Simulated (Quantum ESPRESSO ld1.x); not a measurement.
Results of a calculation; reference values are marked as such.
Task: The mean radii <r> (bohr) of the occupied orbitals of an atom or ion are listed with their occupations. Code: ld1.x of Quantum ESPRESSO 7.5. Model: Dirac Kohn-Sham, PBE, spin-unpolarised, spherical densities, point nucleus.

orbital  occ.      <r>
1s1/2       2  0.01157
2s1/2       2  0.04770
2p1/2       2  0.03802
2p3/2       4  0.04974
3s1/2       2   0.1251
3p1/2       2   0.1168
3p3/2       4   0.1377
3d3/2       4   0.1180
3d5/2       6   0.1240
4s1/2       2   0.2695
4p1/2       2   0.2665
4p3/2       4   0.3060
4d3/2       4   0.2991
4d5/2       6   0.3103
4f5/2       6   0.2921
4f7/2       8   0.2974
5s1/2       2   0.5454
5p1/2       2   0.5611
5p3/2       4   0.6439
5d3/2       4   0.7009
5d5/2       6   0.7290
6s1/2       2    1.207
6p1/2       2    1.348
6p3/2       4    1.647
5f5/2       6    1.036
5f7/2       8    1.081
7s1/2       1    3.411

Name the element and its charge. Open shells, if any, fill j = l - 1/2 first.

Result: Z = 102, nobelium, charge +1: No+ in [Rn] 5f14 7s1. The 1s radius gives Z: for a bare nucleus <r> = (2 gamma + 1)/(2Z) with gamma = sqrt(1 - (Z/c)^2), 0.01145 bohr for Z = 102, and screening makes it slightly larger (0.01157 here). The occupations add up to 101, and the charge is Z minus that.

Timing: the run behind this took 1.3 s of wall time on one thread (processor not recorded).
